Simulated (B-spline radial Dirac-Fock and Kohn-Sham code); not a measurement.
## Total conversion coefficients of At against transition energy

Method: a Dirac-Hartree-Slater potential of the neutral atom with a Latter tail (no hole, which puts coefficients of high multipoles low close above an edge), finite nucleus with surface currents. Computed with a radial B-spline solver. Subshells within 1 keV of threshold and pair formation are left out.

| energy (keV) | E1 | E2 | E3 | E4 | M1 | M2 |
| --- | --- | --- | --- | --- | --- | --- |
| 11.5 | 8.40 | 77400 | 3.27e+07 | 1.28e+10 | 340 | 233000 |
| 20 | 7.52 | 19200 | 2.52e+06 | 1.78e+08 | 271 | 57700 |
| 20.1 | 7.42 | 18700 | 2.44e+06 | 1.72e+08 | 267 | 56400 |
| 25 | 4.19 | 6350 | 663000 | 3.61e+07 | 140 | 20000 |
| 26.4 | 3.63 | 4850 | 479000 | 2.46e+07 | 119 | 15400 |
| 50 | 0.657 | 210 | 11100 | 316000 | 18.0 | 803 |
| 71.6 | 0.250 | 37.1 | 1390 | 29300 | 6.27 | 162 |
| 87.8 | 0.145 | 14.1 | 433 | 7740 | 3.46 | 67.0 |
| 100 | 0.461 | 7.98 | 208 | 3340 | 12.3 | 98.1 |
| 124 | 0.272 | 3.19 | 62.9 | 846 | 6.64 | 44.2 |
| 160 | 0.145 | 1.15 | 16.0 | 172 | 3.21 | 17.5 |
| 172 | 0.122 | 0.875 | 11.0 | 111 | 2.61 | 13.5 |
| 173 | 0.120 | 0.856 | 10.6 | 107 | 2.57 | 13.3 |
| 179 | 0.110 | 0.754 | 8.94 | 86.9 | 2.34 | 11.7 |
| 200 | 0.0844 | 0.504 | 5.11 | 44.7 | 1.71 | 7.95 |
| 291 | 0.0348 | 0.146 | 0.893 | 5.37 | 0.603 | 2.22 |
| 393 | 0.0178 | 0.0621 | 0.269 | 1.19 | 0.266 | 0.839 |
| 462 | 0.0126 | 0.0410 | 0.153 | 0.576 | 0.172 | 0.507 |
| 471 | 0.0121 | 0.0391 | 0.143 | 0.530 | 0.164 | 0.478 |
| 500 | 0.0107 | 0.0339 | 0.118 | 0.414 | 0.140 | 0.398 |
| 558 | 0.00856 | 0.0262 | 0.0841 | 0.268 | 0.104 | 0.286 |
| 817 | 0.00411 | 0.0116 | 0.0299 | 0.0727 | 0.0383 | 0.0951 |
| 1000 | 0.00284 | 0.00779 | 0.0185 | 0.0404 | 0.0227 | 0.0545 |
| 1410 | 0.00156 | 0.00407 | 0.00869 | 0.0166 | 0.00933 | 0.0220 |
| 1840 | 0.00100 | 0.00249 | 0.00502 | 0.00889 | 0.00469 | 0.0111 |
| 1970 | 0.000895 | 0.00220 | 0.00437 | 0.00762 | 0.00393 | 0.00939 |
| 2000 | 0.000873 | 0.00214 | 0.00424 | 0.00737 | 0.00378 | 0.00904 |

Question: How fast do they fall between 1840 and 2000 keV?

Answer: As powers of the energy: E1 E^-1.64, E2 E^-1.83, E3 E^-2.01, E4 E^-2.25, M1 E^-2.59, M2 E^-2.50.
